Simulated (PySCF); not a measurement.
C4H12NSi, charge +1, singlet, geometry from GFN2-xTB (a state made from the parent by changing its charge). Base run: PySCF with R2SCAN/STO-3G.

Here is a job for PySCF.
```python
from pyscf import gto, scf, dft

mol = gto.M(
    atom='''
C    -1.850540   -1.496948    0.539624
C    -1.366552   -0.605599   -0.595255
N    -0.096049    0.065395   -0.262686
Si   -0.101975    1.584728    0.440950
C     1.075539   -0.765668   -0.546331
C     2.387721   -0.150350   -0.105307
H    -2.020823   -0.913171    1.441143
H    -1.134701   -2.282188    0.764237
H    -2.786238   -1.968205    0.253283
H    -2.128444    0.144315   -0.818270
H    -1.205618   -1.199622   -1.496558
H    -1.426099    2.165918    0.549868
H     1.109451    2.230619    0.893606
H     0.937040   -1.728986   -0.048578
H     1.099680   -0.948156   -1.625389
H     3.198662   -0.830377   -0.354111
H     2.574548    0.789625   -0.621618
H     2.405524    0.007660    0.971497
''',
    basis='sto-3g',
    charge=1,
    spin=0,
    verbose=4,
)

mf = dft.RKS(mol)
mf.xc = 'r2scan'
mf.kernel()
mf.analyze()
```

Each row names what was changed in the base input (with any setting that the change needs).

```
change                                                                            ΔE vs base (mEh)  SCF cycles
--------------------------------------------------------------------------------  ----------------  ----------
base                                                                                         0.000          10
conv_tol_grad = 1e-7                                                                         0.000          12
diis_space = 4                                                                               0.000          10
conv_tol = 1e-6                                                                              0.000           7
diis = off; damp = 0.6 (with mf.diis_start_cycle = 200; with mf.max_cycle = 150)             0.000          18
diis_space = 20                                                                              0.000          10
init_guess = atom                                                                            0.000          10
init_guess = vsap                                                                            0.000          13
conv_tol = 1e-11                                                                             0.000          11
level_shift = 0.1 (with mf.max_cycle = 100)                                                  0.000          10
init_guess = sap                                                                             0.000          14
solver = newton                                                                              0.000           -
DIIS = ADIIS                                                                                 0.000          18
```
